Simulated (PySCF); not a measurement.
Computed with PBE-D3(BJ)/def2-TZVP // B3LYP-D3(BJ)/def2-SVP (PySCF). Isolated molecules, 0 K electronic values unless said otherwise. One relaxed conformer stands for a flexible species; it need not be the lowest. 

Reference species (SMILES): `[SiH3][In]([SiH3])[SiH3]` (neutral, multiplicity 1).

```json
{
 "S1 oscillator strength": "0.000",
 "LUMO": "-3.22 eV"
}
```

Changed species: `C[N](C)[In]([N](C)C)[SiH3]` (C–N–In–Si torsion 13°, Si–In–N–C torsion -166°) (2 of 3 SiH3 replaced by N(CH3)2; the reference has 0 of 3 SiH3 replaced by N(CH3)2).

### Question
Give the shifts of the S1 oscillator strength and LUMO.

### Answer
the S1 oscillator strength is nearly the same; the LUMO increases by 1.52 eV, to -1.70 eV.
